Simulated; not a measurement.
Molecular dynamics of C$_{3}$H$_{11}$NOSi

Input file:

```yaml
crystal:
  periodic: [false, false, false]
  atoms:
    - { symbol: C, position_ang: [2.116583, 0.761126, 1.113647] }
    - { symbol: "N", position_ang: [0.654047, 0.657129, 0.789141] }
    - { symbol: C, position_ang: [0.368367, -0.709513, 0.258566] }
    - { symbol: O, position_ang: [1.236322, -0.945488, -0.90895] }
    - { symbol: Si, position_ang: [-1.50665, -0.805537, -0.096642] }
    - { symbol: C, position_ang: [-2.04185, 0.672103, -1.097044] }
    - { symbol: H, position_ang: [2.767445, 0.408537, 0.285549] }
    - { symbol: H, position_ang: [2.358064, 1.812747, 1.348392] }
    - { symbol: H, position_ang: [2.321611, 0.141385, 2.005619] }
    - { symbol: H, position_ang: [0.501276, 1.309571, -0.036394] }
    - { symbol: H, position_ang: [0.626407, -1.419205, 1.086871] }
    - { symbol: H, position_ang: [1.049325, -1.942352, -1.10045] }
    - { symbol: H, position_ang: [-2.238319, -0.868376, 1.15558] }
    - { symbol: H, position_ang: [-1.766234, -2.02587, -0.841303] }
    - { symbol: H, position_ang: [-3.107776, 0.610875, -1.354232] }
    - { symbol: H, position_ang: [-1.472317, 0.740511, -2.03363] }
    - { symbol: H, position_ang: [-1.8853, 1.602157, -0.534321] }
magnetization:
  spin_polarized: true
basis:
  gaussian: { orbitals: STO-3G }
hamiltonian:
  xc: lda
md:
  timestep: 0.5
  n_steps: 150
  ensemble: nvt_nose_hoover
  temperature: 200.0
  initial_velocities: maxwell_boltzmann
  seed: 768044
  nose_hoover: { tau: 1.0, chain_length: 1 }
```

Command:

```bash
$ dft run input.yaml --threads 1 --pin off --max-ram 2048MiB --backend cpu --events-out ev --progress --plain --runs-dir out
```

It starts from a relaxed structure.

Output, in part (one step line in 2, the closing report, with atoms numbered from 0):

```
md step     0: t =     0.00 fs  T =   200.0 K  F+E_penalty+E_count = -14435.21204795 eV  E_kin = 0.387780 eV  conserved = -14434.82426796 eV  (24 SCF iters)
md step     2: t =     1.00 fs  T =   177.5 K  F+E_penalty+E_count = -14435.15857542 eV  E_kin = 0.344250 eV  conserved = -14434.82314927 eV  (21 SCF iters)
md step     4: t =     2.00 fs  T =   163.2 K  F+E_penalty+E_count = -14435.05117651 eV  E_kin = 0.316404 eV  conserved = -14434.82131904 eV  (21 SCF iters)
md step     6: t =     3.00 fs  T =   223.5 K  F+E_penalty+E_count = -14434.96954138 eV  E_kin = 0.433374 eV  conserved = -14434.82073561 eV  (21 SCF iters)
md step     8: t =     4.00 fs  T =   280.0 K  F+E_penalty+E_count = -14434.93660737 eV  E_kin = 0.542860 eV  conserved = -14434.82176313 eV  (26 SCF iters)
md step    10: t =     5.00 fs  T =   183.0 K  F+E_penalty+E_count = -14434.90266992 eV  E_kin = 0.354912 eV  conserved = -14434.82250231 eV  (26 SCF iters)
md step    12: t =     6.00 fs  T =   123.2 K  F+E_penalty+E_count = -14434.85444900 eV  E_kin = 0.238824 eV  conserved = -14434.82217160 eV  (22 SCF iters)
md step    14: t =     7.00 fs  T =   167.2 K  F+E_penalty+E_count = -14434.81379277 eV  E_kin = 0.324140 eV  conserved = -14434.82146139 eV  (22 SCF iters)
md step    16: t =     8.00 fs  T =   313.3 K  F+E_penalty+E_count = -14434.79114019 eV  E_kin = 0.607447 eV  conserved = -14434.82129170 eV  (26 SCF iters)
md step    18: t =     9.00 fs  T =   240.6 K  F+E_penalty+E_count = -14434.76793115 eV  E_kin = 0.466465 eV  conserved = -14434.82143131 eV  (26 SCF iters)
md step    20: t =    10.00 fs  T =   128.4 K  F+E_penalty+E_count = -14434.76506611 eV  E_kin = 0.249050 eV  conserved = -14434.82137723 eV  (26 SCF iters)
md step    22: t =    11.00 fs  T =   150.3 K  F+E_penalty+E_count = -14434.81157262 eV  E_kin = 0.291506 eV  conserved = -14434.82194268 eV  (22 SCF iters)
md step    24: t =    12.00 fs  T =   265.4 K  F+E_penalty+E_count = -14434.88441605 eV  E_kin = 0.514630 eV  conserved = -14434.82260459 eV  (26 SCF iters)
md step    26: t =    13.00 fs  T =   245.4 K  F+E_penalty+E_count = -14434.91683755 eV  E_kin = 0.475854 eV  conserved = -14434.82243790 eV  (26 SCF iters)
md step    28: t =    14.00 fs  T =   143.4 K  F+E_penalty+E_count = -14434.91233890 eV  E_kin = 0.278053 eV  conserved = -14434.82220436 eV  (20 SCF iters)
md step    30: t =    15.00 fs  T =   138.1 K  F+E_penalty+E_count = -14434.91439677 eV  E_kin = 0.267726 eV  conserved = -14434.82228509 eV  (21 SCF iters)
md step    32: t =    16.00 fs  T =   230.3 K  F+E_penalty+E_count = -14434.92182578 eV  E_kin = 0.446513 eV  conserved = -14434.82230512 eV  (22 SCF iters)
md step    34: t =    17.00 fs  T =   279.3 K  F+E_penalty+E_count = -14434.91023545 eV  E_kin = 0.541610 eV  conserved = -14434.82155506 eV  (26 SCF iters)
md step    36: t =    18.00 fs  T =   181.6 K  F+E_penalty+E_count = -14434.90869749 eV  E_kin = 0.352130 eV  conserved = -14434.82104820 eV  (22 SCF iters)
md step    38: t =    19.00 fs  T =   151.8 K  F+E_penalty+E_count = -14434.95354211 eV  E_kin = 0.294314 eV  conserved = -14434.82226927 eV  (22 SCF iters)
md step    40: t =    20.00 fs  T =   188.7 K  F+E_penalty+E_count = -14434.99134163 eV  E_kin = 0.365956 eV  conserved = -14434.82359243 eV  (26 SCF iters)
md step    42: t =    21.00 fs  T =   210.3 K  F+E_penalty+E_count = -14434.94073738 eV  E_kin = 0.407801 eV  conserved = -14434.82285702 eV  (27 SCF iters)
md step    44: t =    22.00 fs  T =   180.2 K  F+E_penalty+E_count = -14434.81007992 eV  E_kin = 0.349308 eV  conserved = -14434.82053863 eV  (23 SCF iters)
md step    46: t =    23.00 fs  T =   189.9 K  F+E_penalty+E_count = -14434.70838616 eV  E_kin = 0.368119 eV  conserved = -14434.81916416 eV  (22 SCF iters)
md step    48: t =    24.00 fs  T =   269.9 K  F+E_penalty+E_count = -14434.70545346 eV  E_kin = 0.523319 eV  conserved = -14434.82004965 eV  (26 SCF iters)
md step    50: t =    25.00 fs  T =   234.8 K  F+E_penalty+E_count = -14434.74980896 eV  E_kin = 0.455212 eV  conserved = -14434.82169123 eV  (26 SCF iters)
md step    52: t =    26.00 fs  T =   143.6 K  F+E_penalty+E_count = -14434.76306229 eV  E_kin = 0.278449 eV  conserved = -14434.82225857 eV  (26 SCF iters)
md step    54: t =    27.00 fs  T =   134.9 K  F+E_penalty+E_count = -14434.75534186 eV  E_kin = 0.261594 eV  conserved = -14434.82197244 eV  (22 SCF iters)
md step    56: t =    28.00 fs  T =   224.3 K  F+E_penalty+E_count = -14434.74620247 eV  E_kin = 0.434895 eV  conserved = -14434.82124628 eV  (26 SCF iters)
md step    58: t =    29.00 fs  T =   298.1 K  F+E_penalty+E_count = -14434.74543819 eV  E_kin = 0.577921 eV  conserved = -14434.82057619 eV  (26 SCF iters)
md step    60: t =    30.00 fs  T =   190.2 K  F+E_penalty+E_count = -14434.77136179 eV  E_kin = 0.368843 eV  conserved = -14434.82068770 eV  (26 SCF iters)
md step    62: t =    31.00 fs  T =   144.1 K  F+E_penalty+E_count = -14434.83399348 eV  E_kin = 0.279300 eV  conserved = -14434.82147010 eV  (22 SCF iters)
md step    64: t =    32.00 fs  T =   186.1 K  F+E_penalty+E_count = -14434.91341538 eV  E_kin = 0.360877 eV  conserved = -14434.82249257 eV  (26 SCF iters)
md step    66: t =    33.00 fs  T =   236.9 K  F+E_penalty+E_count = -14434.96007429 eV  E_kin = 0.459404 eV  conserved = -14434.82296997 eV  (26 SCF iters)
md step    68: t =    34.00 fs  T =   193.9 K  F+E_penalty+E_count = -14434.93575553 eV  E_kin = 0.375911 eV  conserved = -14434.82241069 eV  (26 SCF iters)
md step    70: t =    35.00 fs  T =   152.9 K  F+E_penalty+E_count = -14434.88611988 eV  E_kin = 0.296551 eV  conserved = -14434.82151342 eV  (21 SCF iters)
md step    72: t =    36.00 fs  T =   195.0 K  F+E_penalty+E_count = -14434.86502138 eV  E_kin = 0.378114 eV  conserved = -14434.82126438 eV  (22 SCF iters)
md step    74: t =    37.00 fs  T =   271.2 K  F+E_penalty+E_count = -14434.87240516 eV  E_kin = 0.525901 eV  conserved = -14434.82192601 eV  (26 SCF iters)
md step    76: t =    38.00 fs  T =   205.5 K  F+E_penalty+E_count = -14434.85912951 eV  E_kin = 0.398485 eV  conserved = -14434.82218293 eV  (26 SCF iters)
md step    78: t =    39.00 fs  T =   138.6 K  F+E_penalty+E_count = -14434.83339081 eV  E_kin = 0.268753 eV  conserved = -14434.82202100 eV  (22 SCF iters)
md step    80: t =    40.00 fs  T =   163.9 K  F+E_penalty+E_count = -14434.81875701 eV  E_kin = 0.317761 eV  conserved = -14434.82223201 eV  (22 SCF iters)
md step    82: t =    41.00 fs  T =   252.6 K  F+E_penalty+E_count = -14434.78219852 eV  E_kin = 0.489843 eV  conserved = -14434.82197538 eV  (26 SCF iters)
md step    84: t =    42.00 fs  T =   231.5 K  F+E_penalty+E_count = -14434.68617833 eV  E_kin = 0.448861 eV  conserved = -14434.82075561 eV  (26 SCF iters)
md step    86: t =    43.00 fs  T =   153.8 K  F+E_penalty+E_count = -14434.59596170 eV  E_kin = 0.298125 eV  conserved = -14434.81973858 eV  (26 SCF iters)
md step    88: t =    44.00 fs  T =   177.4 K  F+E_penalty+E_count = -14434.57793190 eV  E_kin = 0.343907 eV  conserved = -14434.81950260 eV  (26 SCF iters)
md step    90: t =    45.00 fs  T =   284.1 K  F+E_penalty+E_count = -14434.63822667 eV  E_kin = 0.550854 eV  conserved = -14434.82026455 eV  (26 SCF iters)
md step    92: t =    46.00 fs  T =   231.8 K  F+E_penalty+E_count = -14434.71110176 eV  E_kin = 0.449382 eV  conserved = -14434.82147803 eV  (26 SCF iters)
md step    94: t =    47.00 fs  T =   137.7 K  F+E_penalty+E_count = -14434.74953501 eV  E_kin = 0.266968 eV  conserved = -14434.82196216 eV  (27 SCF iters)
md step    96: t =    48.00 fs  T =   142.7 K  F+E_penalty+E_count = -14434.78287439 eV  E_kin = 0.276628 eV  conserved = -14434.82213562 eV  (27 SCF iters)
md step    98: t =    49.00 fs  T =   235.7 K  F+E_penalty+E_count = -14434.81803017 eV  E_kin = 0.456952 eV  conserved = -14434.82217340 eV  (27 SCF iters)
md step   100: t =    50.00 fs  T =   265.9 K  F+E_penalty+E_count = -14434.82976721 eV  E_kin = 0.515559 eV  conserved = -14434.82118225 eV  (27 SCF iters)
md step   102: t =    51.00 fs  T =   181.4 K  F+E_penalty+E_count = -14434.85746078 eV  E_kin = 0.351797 eV  conserved = -14434.82055147 eV  (27 SCF iters)
md step   104: t =    52.00 fs  T =   167.4 K  F+E_penalty+E_count = -14434.94354124 eV  E_kin = 0.324520 eV  conserved = -14434.82198419 eV  (26 SCF iters)
md step   106: t =    53.00 fs  T =   200.5 K  F+E_penalty+E_count = -14435.02879586 eV  E_kin = 0.388681 eV  conserved = -14434.82353954 eV  (27 SCF iters)
md step   108: t =    54.00 fs  T =   199.4 K  F+E_penalty+E_count = -14435.03649851 eV  E_kin = 0.386548 eV  conserved = -14434.82334659 eV  (27 SCF iters)
md step   110: t =    55.00 fs  T =   170.4 K  F+E_penalty+E_count = -14434.97607731 eV  E_kin = 0.330466 eV  conserved = -14434.82203356 eV  (27 SCF iters)
md step   112: t =    56.00 fs  T =   186.8 K  F+E_penalty+E_count = -14434.91690894 eV  E_kin = 0.362114 eV  conserved = -14434.82103432 eV  (22 SCF iters)
md step   114: t =    57.00 fs  T =   255.2 K  F+E_penalty+E_count = -14434.90528575 eV  E_kin = 0.494783 eV  conserved = -14434.82111317 eV  (27 SCF iters)
md step   116: t =    58.00 fs  T =   235.7 K  F+E_penalty+E_count = -14434.92994966 eV  E_kin = 0.456986 eV  conserved = -14434.82204613 eV  (27 SCF iters)
md step   118: t =    59.00 fs  T =   158.2 K  F+E_penalty+E_count = -14434.94438070 eV  E_kin = 0.306755 eV  conserved = -14434.82279774 eV  (27 SCF iters)
md step   120: t =    60.00 fs  T =   142.3 K  F+E_penalty+E_count = -14434.93490201 eV  E_kin = 0.275840 eV  conserved = -14434.82285934 eV  (22 SCF iters)
md step   122: t =    61.00 fs  T =   200.1 K  F+E_penalty+E_count = -14434.90087036 eV  E_kin = 0.387963 eV  conserved = -14434.82219755 eV  (27 SCF iters)
md step   124: t =    62.00 fs  T =   271.3 K  F+E_penalty+E_count = -14434.84477966 eV  E_kin = 0.526067 eV  conserved = -14434.82108291 eV  (26 SCF iters)
md step   126: t =    63.00 fs  T =   214.6 K  F+E_penalty+E_count = -14434.80794732 eV  E_kin = 0.416051 eV  conserved = -14434.82060310 eV  (27 SCF iters)
md step   128: t =    64.00 fs  T =   164.7 K  F+E_penalty+E_count = -14434.82981659 eV  E_kin = 0.319354 eV  conserved = -14434.82117745 eV  (22 SCF iters)
md step   130: t =    65.00 fs  T =   188.1 K  F+E_penalty+E_count = -14434.88877377 eV  E_kin = 0.364720 eV  conserved = -14434.82216271 eV  (27 SCF iters)
md step   132: t =    66.00 fs  T =   224.0 K  F+E_penalty+E_count = -14434.93315944 eV  E_kin = 0.434397 eV  conserved = -14434.82266387 eV  (27 SCF iters)
md step   134: t =    67.00 fs  T =   198.0 K  F+E_penalty+E_count = -14434.92804540 eV  E_kin = 0.383881 eV  conserved = -14434.82225275 eV  (28 SCF iters)
md step   136: t =    68.00 fs  T =   168.7 K  F+E_penalty+E_count = -14434.90305347 eV  E_kin = 0.327175 eV  conserved = -14434.82173434 eV  (22 SCF iters)
md step   138: t =    69.00 fs  T =   193.8 K  F+E_penalty+E_count = -14434.89113745 eV  E_kin = 0.375680 eV  conserved = -14434.82177236 eV  (22 SCF iters)
md step   140: t =    70.00 fs  T =   235.2 K  F+E_penalty+E_count = -14434.88124772 eV  E_kin = 0.456067 eV  conserved = -14434.82191429 eV  (22 SCF iters)
md step   142: t =    71.00 fs  T =   207.9 K  F+E_penalty+E_count = -14434.85521026 eV  E_kin = 0.403002 eV  conserved = -14434.82142312 eV  (22 SCF iters)
md step   144: t =    72.00 fs  T =   175.6 K  F+E_penalty+E_count = -14434.84529484 eV  E_kin = 0.340468 eV  conserved = -14434.82112644 eV  (21 SCF iters)
md step   146: t =    73.00 fs  T =   197.7 K  F+E_penalty+E_count = -14434.87117350 eV  E_kin = 0.383318 eV  conserved = -14434.82203575 eV  (22 SCF iters)
md step   148: t =    74.00 fs  T =   217.3 K  F+E_penalty+E_count = -14434.88027493 eV  E_kin = 0.421243 eV  conserved = -14434.82286588 eV  (27 SCF iters)
md step   150: t =    75.00 fs  T =   180.1 K  F+E_penalty+E_count = -14434.82262635 eV  E_kin = 0.349107 eV  conserved = -14434.82207076 eV  (26 SCF iters)
Total energy: -14434.82265327 eV, -530.4699482334 hartree
Atom 0 at     2.159535     0.762870     1.008991 Å, force     1.298382     0.300686     0.568481 eV/Å
Atom 1 at     0.663393     0.610850     0.965102 Å, force     0.348255     0.443706    -0.946597 eV/Å
Atom 2 at     0.365693    -0.713678     0.301159 Å, force    -0.501780    -0.879249    -0.404371 eV/Å
Atom 3 at     1.152147    -1.026778    -0.877501 Å, force     0.316668     0.178371     0.106392 eV/Å
Atom 4 at    -1.480465    -0.793002    -0.178447 Å, force     0.939388     1.914558     0.903527 eV/Å
Atom 5 at    -2.124505     0.699206    -1.112974 Å, force     0.536054    -0.469301    -1.963131 eV/Å
Atom 6 at     2.739846     0.708416     0.040518 Å, force    -0.664636     0.405657     0.207823 eV/Å
Atom 7 at     2.412460     1.739217     1.504386 Å, force    -0.184987    -0.581438    -0.375221 eV/Å
Atom 8 at     2.618161    -0.048365     1.610365 Å, force    -0.368840     0.092032     0.326779 eV/Å
Atom 9 at     0.417315     1.275193     0.168935 Å, force    -0.251396     0.568913     0.188149 eV/Å
Atom 10 at     0.541894    -1.451466     1.125022 Å, force     0.050787    -0.220585    -0.051040 eV/Å
Atom 11 at     2.099625    -0.865652    -0.491461 Å, force    -0.018481    -0.340536    -0.355634 eV/Å
Atom 12 at    -2.018870    -0.627872     1.114397 Å, force    -0.841723    -0.287693     0.948998 eV/Å
Atom 13 at    -1.790552    -2.057109    -0.711171 Å, force    -0.354742    -0.945030    -0.669253 eV/Å
Atom 14 at    -3.192438     0.572238    -1.288176 Å, force    -0.569357     0.055323     0.450661 eV/Å
Atom 15 at    -1.740925     0.727692    -2.166913 Å, force     0.179868     0.114385     0.856434 eV/Å
Atom 16 at    -1.950775     1.687675    -0.659913 Å, force     0.086541    -0.349799     0.208005 eV/Å
Dipole moment:     0.162388     0.050521    -0.142633 e Å
```

The run went to its last step. The conserved energy stayed within 0.3 meV per atom of its start (net change 0.13 meV per atom), so the integration is sound. A run of 0.075 ps of so small a system gives no equilibrium averages. Limits of this set-up: minimal basis.

The same pairs are bonded in the first frame and the last. Pairs count as bonded within 1.25 times the sum of covalent radii (0.12 Å more for H–H).

Last frame:

```xyz
17
Properties=species:S:1:pos:R:3
C 2.159 0.763 1.009
N 0.663 0.611 0.965
C 0.366 -0.714 0.301
O 1.152 -1.027 -0.877
Si -1.480 -0.793 -0.178
C -2.124 0.699 -1.113
H 2.740 0.708 0.041
H 2.413 1.739 1.504
H 2.618 -0.048 1.610
H 0.417 1.275 0.169
H 0.542 -1.452 1.125
H 2.100 -0.866 -0.491
H -2.019 -0.628 1.114
H -1.791 -2.057 -0.711
H -3.192 0.572 -1.288
H -1.741 0.728 -2.167
H -1.951 1.688 -0.660
```

Time of the run: 8.8 min on 1 thread of Arm Neoverse V1 (shared host), peak memory 0.12 GiB.
